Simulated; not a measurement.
# Two structures, one formula

The two ends of one reaction step of CH$_{5}$BFN, singlet (PBE0-D4/def2-TZVP).

A:

```
atom    x (Å)    y (Å)    z (Å)
  B1   0.0591  -0.0478   0.5403
  F2   0.1304   0.3522   1.8251
  N3   0.2218  -1.4126   0.2937
  H4   0.3850  -2.0781   1.0298
  C5  -0.1963   1.0298  -0.5676
  H6   0.1863  -1.8090  -0.6272
  H7   0.5885   1.7919  -0.5414
  H8  -1.1375   1.5537  -0.3746
  H9  -0.2375   0.6198  -1.5782
```

B:

B1  (-0.011, -0.257, -0.472)
F2  (0.367, -0.805, 2.606)
N3  (0.187, -1.425, -0.078)
H4  (0.307, -1.026, 1.692)
C5  (-0.248, 1.204, -0.844)
H6  (0.321, -2.410, -0.089)
H7  (0.594, 1.823, -0.527)
H8  (-1.152, 1.582, -0.363)
H9  (-0.365, 1.313, -1.925)
(Å)

Computed with an electronic-structure code (basis: def2-TZVPP); correlated methods freeze the cores. B3LYP uses VWN-RPA correlation.

**Question.** Which structure is lower at CCSD(T), and by how much? (To be estimated.)

**Answer.** The calculation gives: A, by 57.57 kcal/mol (electronic energy, against the other). By their contacts, A is CH₅BFN ([CH3][B]([NH2])[F]) and B is a complex of CH₄BN ([CH3][B][NH]) + HF.

All methods give the same order:

```csv
method,E(B) − E(A) (kcal/mol)
SPW92,60.14
PBE-D4,55.51
BLYP-D4,52.93
r2SCAN-D4,59.47
B97M-V,60.23
PBE0-D4,59.22
B3LYP-D4,56.48
r2SCAN0-D4,61.53
BHLYP-D4,61.02
CAM-B3LYP-D4,58.96
wB97X-V,60.17
wB97M-V,58.51
B2PLYP,56.68
PBE-QIDH,60.51
RPA on PBE,57.18
HF,63.43
MP2,56.47
CCSD,58.97
CCSD(T),57.57
```

No T1 diagnostic of these runs exceeds 0.013.

Labels in which every atom is bracketed show which atoms are joined, not bond orders.

For scale, one of the runs: CCSD(T)/def2-TZVPP, 194 basis functions, launched by `dft run in.yaml --threads 2 --pin off --events-out ev --progress --plain --max-ram 4352MiB`. The run took 68 s on 2 CPU threads of an Arm Neoverse V1 (shared host), with 2.4 GiB of host memory at its peak.
